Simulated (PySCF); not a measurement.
Isomers of C8H11F, mass 126.084 u with the commonest isotopes. Method used: PBE0/pcSseg-1 in PySCF (dipole) on a GFN2-xTB geometry, gas phase. One conformer each, none proved a minimum here; rigid rotors.

Question: Order these by rotational constant A, smallest first.
A. `[CH:1]#[C:2][C@@H:3]1[CH2:4][CH2:5][CH2:6][CH2:7][C@@H:8]1[F:9]` with C2–C3–C4–C5 -64°, C3–C4–C5–C6 -58°, C4–C5–C6–C7 57°, C5–C6–C7–C8 -58°
B. `[CH2:1]=[CH:2][C@@:3]([F:4])([C:5]#[C:6][CH3:7])[CH2:8][CH3:9]` with C1–C2–C3–F4 1°, C2–C3–C8–C9 180°
C. `[CH3:1][CH:2]([CH3:3])[C:4]#[C:5]/[CH:6]=[CH:7]\[CH2:8][F:9]` with C6–C7–C8–F9 -143°
D. `[CH3:1][CH2:2]/[C:3]([CH2:4][F:5])=[C:6]1\[CH:7]=[CH:8][CH2:9]1` with C1–C2–C3–C4 -72°, C2–C3–C4–F5 86°
E. `C/C=C1/C(=C/C)C[C@@H]1F`
F. `[CH2:1]=[C:2]=[C:3]1[CH2:4][CH2:5][CH2:6][C@H:7]1[CH2:8][F:9]` with C6–C7–C8–F9 -69°, C2–C3–C4–C5 168°, C3–C4–C5–C6 31°, C4–C5–C6–C7 -38°, C5–C6–C7–C8 -88°

Answer: B (1887 MHz), A (1958 MHz), F (2005 MHz), D (2396 MHz), E (2573 MHz), C (3004 MHz).

Question: Order these by dipole moment, smallest first.
A. `[CH3:1][CH2:2]/[C:3]([CH2:4][F:5])=[C:6]1\[CH:7]=[CH:8][CH2:9]1` with C1–C2–C3–C4 -72°, C2–C3–C4–F5 86°
B. `[CH:1]#[C:2][C@@H:3]1[CH2:4][CH2:5][CH2:6][CH2:7][C@@H:8]1[F:9]` with C2–C3–C4–C5 -64°, C3–C4–C5–C6 -58°, C4–C5–C6–C7 57°, C5–C6–C7–C8 -58°
C. `[CH3:1][CH:2]([CH3:3])[C:4]#[C:5]/[CH:6]=[CH:7]\[CH2:8][F:9]` with C6–C7–C8–F9 -143°

Answer: A (1.83 D), B (2.24 D), C (2.36 D).

Question: Order these by out-of-plane moment Σ m c² = (Ia + Ib − Ic)/2, largest first.
A. `[CH:1]#[C:2][C@@H:3]1[CH2:4][CH2:5][CH2:6][CH2:7][C@@H:8]1[F:9]` with C2–C3–C4–C5 -64°, C3–C4–C5–C6 -58°, C4–C5–C6–C7 57°, C5–C6–C7–C8 -58°
B. `[CH2:1]=[CH:2][C@@:3]([F:4])([C:5]#[C:6][CH3:7])[CH2:8][CH3:9]` with C1–C2–C3–F4 1°, C2–C3–C8–C9 180°
C. `[CH2:1]=[C:2]=[C:3]1[CH2:4][CH2:5][CH2:6][C@H:7]1[CH2:8][F:9]` with C6–C7–C8–F9 -69°, C2–C3–C4–C5 168°, C3–C4–C5–C6 31°, C4–C5–C6–C7 -38°, C5–C6–C7–C8 -88°
D. `[CH3:1][CH:2]([CH3:3])[C:4]#[C:5]/[CH:6]=[CH:7]\[CH2:8][F:9]` with C6–C7–C8–F9 -143°
E. `[CH3:1][CH2:2]/[C:3]([CH2:4][F:5])=[C:6]1\[CH:7]=[CH:8][CH2:9]1` with C1–C2–C3–C4 -72°, C2–C3–C4–F5 86°
F. `[CH2:1]=[CH:2][CH2:3][C@@:4]1([CH2:5][F:6])[C@@H:7]2[CH2:8][C@H:9]12` with C1–C2–C3–C4 119°, C2–C3–C4–C5 -68°, C3–C4–C5–F6 -69°
G. `C/C=C1/C(=C/C)C[C@@H]1F`

Answer: A (72.04 u·Å²), B (55.35 u·Å²), F (41.18 u·Å²), E (34.78 u·Å²), C (28.04 u·Å²), D (26.33 u·Å²), G (14.34 u·Å²).

| SMILES | point group | Ia (u·Å²) | Ib (u·Å²) | Ic (u·Å²) | κ | μa (D) | μb (D) | μc (D) |
| --- | --- | --- | --- | --- | --- | --- | --- | --- |
| CC/C(CF)=C1\C=CC1 | C1 | 210.96 | 427.70 | 569.10 | -0.61 | 1.23 | 0.68 | 1.17 |
| C#C[C@@H]1CCCC[C@@H]1F | C1 | 258.05 | 303.29 | 417.26 | 0.22 | 2.13 | 0.62 | 0.32 |
| C=C[C@@](F)(C#CC)CC | C1 | 267.84 | 431.23 | 588.37 | -0.39 | 1.39 | 0.08 | 1.67 |
| C/C=C1/C(=C/C)C[C@@H]1F | C1 | 196.41 | 472.03 | 639.77 | -0.69 | 1.06 | 1.13 | 0.88 |
| C=C=C1CCC[C@H]1CF | C1 | 252.06 | 379.10 | 575.09 | -0.19 | 1.28 | 1.12 | 0.37 |
| C=CC[C@@]1(CF)[C@@H]2C[C@@H]21 | C1 | 207.23 | 406.44 | 531.31 | -0.61 | 0.47 | 2.01 | 0.51 |
| CC(C)C#C/C=C\CF | C1 | 168.26 | 780.16 | 895.77 | -0.93 | 2.21 | 0.46 | 0.69 |

Timing: 7 timed runs behind this (PBE0/pcSseg-1 NMR shielding; inputs of 20 atoms) took 36 to 88 s of wall time each (median 56 s), on one thread of various Arm Neoverse processors (where recorded). Some hosts were shared with other jobs.
